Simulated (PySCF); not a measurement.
Po³⁺ (polonium, charge +3) across methods

[Xe] 4f14 5d10 6s2 6p1, 2P determinant. Computed with PySCF 2.14 in x2c-TZVPPall with one added diffuse shell each of s, p, d, f type (12s8p7d4f, 99 functions), with scalar relativity by spin-free X2C-1e.

```
method   E (hartree)  mean ε 6s α (eV)  mean ε 6s β (eV)  mean ε 6p α (eV)  Σ⟨r²⟩ (bohr²)   ⟨S²⟩
  PBE0     -22195.64           -45.337           -44.200           -31.708          44.33  0.751
 B97-3     -22195.32           -45.240           -44.175           -31.547          44.28  0.751
r2SCAN     -22195.85           -44.274           -43.266           -30.836          44.29  0.752
  PW91     -22197.91           -44.014           -43.264           -30.568          44.36  0.751
   UHF  -22189.67563           -48.578           -46.179           -34.595          44.61  0.755
  BLYP     -22197.10           -43.797           -43.172           -30.331          44.46  0.750
   LDA     -22182.73           -44.304           -43.660           -30.650          44.31  0.750
   PBE     -22195.95           -43.892           -43.138           -30.482          44.36  0.751
```

Spin-orbit coupling, absent here, splits the open shell strongly.
